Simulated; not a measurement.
Species: Bk49+. Configuration: [Kr] 4d10 4f2.

Method: scalar-relativistic Kohn-Sham, PBE, spin-polarised, spherical densities, finite nucleus; open shells are filled with parallel spins first (spin-orbit coupling, left out, can overturn this in heavy ions); Fermi nuclear charge, rms radius 5.82 fm (estimated from 0.836 A^(1/3) + 0.57 fm); computed with a radial shooting solver on a logarithmic mesh with Libxc functionals.

Energy parts (hartree):
part                       energy
total                 -30444.1895
kinetic                36921.4246
electron-nucleus      -73649.3155
Hartree                 6707.0776
exchange-correlation    -423.3762

Orbitals (lengths in bohr, moments of r in powers of bohr; r(max) is where P^2 peaks):
| orbital | occ. | eigenvalue (hartree) | r(max) | <r> |
|---|---|---|---|---|
| 1s up | 1 | -4938.079 | 0.007360 | 0.01260 |
| 1s down | 1 | -4938.080 | 0.007360 | 0.01260 |
| 2s up | 1 | -1011.279 | 0.04444 | 0.05284 |
| 2s down | 1 | -1011.274 | 0.04444 | 0.05284 |
| 2p up | 3 | -839.7860 | 0.03857 | 0.04999 |
| 2p down | 3 | -839.7808 | 0.03857 | 0.04999 |
| 3s up | 1 | -321.6663 | 0.1260 | 0.1358 |
| 3s down | 1 | -321.5217 | 0.1259 | 0.1357 |
| 3p up | 3 | -274.4106 | 0.1299 | 0.1408 |
| 3p down | 3 | -274.2539 | 0.1299 | 0.1408 |
| 3d up | 5 | -237.1348 | 0.1064 | 0.1283 |
| 3d down | 5 | -237.0137 | 0.1064 | 0.1282 |
| 4s up | 1 | -138.6508 | 0.2722 | 0.2792 |
| 4s down | 1 | -138.4542 | 0.2722 | 0.2794 |
| 4p up | 3 | -122.0131 | 0.2898 | 0.2970 |
| 4p down | 3 | -121.8355 | 0.2899 | 0.2972 |
| 4d up | 5 | -107.3604 | 0.2870 | 0.2981 |
| 4d down | 5 | -107.1813 | 0.2871 | 0.2983 |
| 4f up | 2 | -93.97590 | 0.2370 | 0.2754 |
| 4f down | 0 | -93.75348 | 0.2372 | 0.2757 |

The highest occupied level is 4f up at -2557.2 eV. For comparison, the ionisation energy in NIST's Atomic Spectra Database is 2580 eV (theoretical). In exact Kohn-Sham theory the highest level is minus the ionisation energy, but local and semilocal functionals leave it too shallow, through self-interaction and a potential that decays too fast; potentials with the right tail come closer. The spin density at the nucleus is -56.6 e/bohr^3 (1s 0.1, 2s -14.8, 3s -145.6, 4s 103.6). The electron density at the nucleus is 1.053e+07 e/bohr^3 (large components only). Spin moment in Bohr magnetons: 2. The density falls to 0.001 e/bohr^3 at r = 0.87 bohr.

The calculation behind this took 0.19 s of wall time on one thread (processor not recorded).
